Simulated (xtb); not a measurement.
xtb input (GFN2-xTB):

```bash
xtb mol.xyz --gfn 2 --sp --chrg -1 --uhf 1
```
mol.xyz:
```
2

Tl    -0.00000000    -0.00000000    -1.13760339
I      0.00000000     0.00000000     1.73860141
```

End of the output:

```
         :::::::::::::::::::::::::::::::::::::::::::::::::::::
         ::                     SUMMARY                     ::
         :::::::::::::::::::::::::::::::::::::::::::::::::::::
         :: total energy              -5.573686945207 Eh    ::
         :: gradient norm              0.015592498311 Eh/a0 ::
         :: HOMO-LUMO gap              0.000000000008 eV    ::
         ::.................................................::
         :: SCC energy                -5.573872180426 Eh    ::
         :: -> isotropic ES            0.087700368100 Eh    ::
         :: -> anisotropic ES         -0.005700528040 Eh    ::
         :: -> anisotropic XC         -0.012121832939 Eh    ::
         :: -> dispersion             -0.001151419112 Eh    ::
         :: repulsion energy           0.000185235220 Eh    ::
         :: add. restraining           0.000000000000 Eh    ::
         :: total charge              -1.000000000000 e     ::
         :::::::::::::::::::::::::::::::::::::::::::::::::::::

           -------------------------------------------------
          |                Property Printout                |
           -------------------------------------------------

    * Orbital Energies and Occupations

         #    Occupation            Energy/Eh            Energy/eV
      -------------------------------------------------------------
         1        2.0000           -0.5308723             -14.4458
         2        2.0000           -0.4191856             -11.4066
         3        2.0000           -0.2416045              -6.5744
         4        2.0000           -0.2283646              -6.2141
         5        2.0000           -0.2283646              -6.2141
         6        0.5000           -0.0187906              -0.5113 (HOMO)
         7        0.5000           -0.0187906              -0.5113 (LUMO)
         8                          0.2043307               5.5601
         9                          0.2547078               6.9310
        10                          0.2547078               6.9310
        11                          0.2881452               7.8408
        12                          0.2881452               7.8408
        13                          0.5870564              15.9746
      -------------------------------------------------------------
                  HL-Gap            0.0000000 Eh            0.0000 eV
             Fermi-level           -0.0711841 Eh           -1.9370 eV
Note: The following floating-point exceptions are signalling: IEEE_DENORMAL
normal termination of xtb

     #   Z          covCN         q      C6AA      α(0)
     1  81 Tl       0.810    -0.590   683.286    68.390
     2  53 I        0.810    -0.410   403.074    34.659

 Mol. C6AA /au·bohr⁶  :       2083.724090
 Mol. C8AA /au·bohr⁸  :     290765.093880
 Mol. α(0) /au        :        103.049198

Wiberg/Mayer (AO) data.
largest (>0.10) Wiberg bond orders for each atom

 ---------------------------------------------------------------------------
     #   Z sym  total        # sym  WBO       # sym  WBO       # sym  WBO
 ---------------------------------------------------------------------------
     1  81 Tl   0.932 --     2 I    0.932
     2  53 I    0.932 --     1 Tl   0.932
 ---------------------------------------------------------------------------

Topologies differ in total number of bonds
Writing topology from bond orders to xtbtopo.mol

molecular dipole:
                 x           y           z       tot (Debye)
 q only:        0.000       0.000      -0.078
   full:        0.000       0.000      -1.586       4.032
molecular quadrupole (traceless):
                xx          xy          yy          xz          yz          zz
 q only:        3.576       0.000       3.576       0.000       0.000      -7.152
  q+dip:        8.178       0.000       8.178       0.000      -0.000     -16.357
   full:        7.747       0.000       7.747       0.000      -0.000     -15.495

           -------------------------------------------------
          | TOTAL ENERGY               -5.573686945207 Eh   |
          | GRADIENT NORM               0.015592498311 Eh/α |
          | HOMO-LUMO GAP               0.000000000008 eV   |
           -------------------------------------------------

------------------------------------------------------------------------
------------------------------------------------------------------------
 total:
 SCF:
```
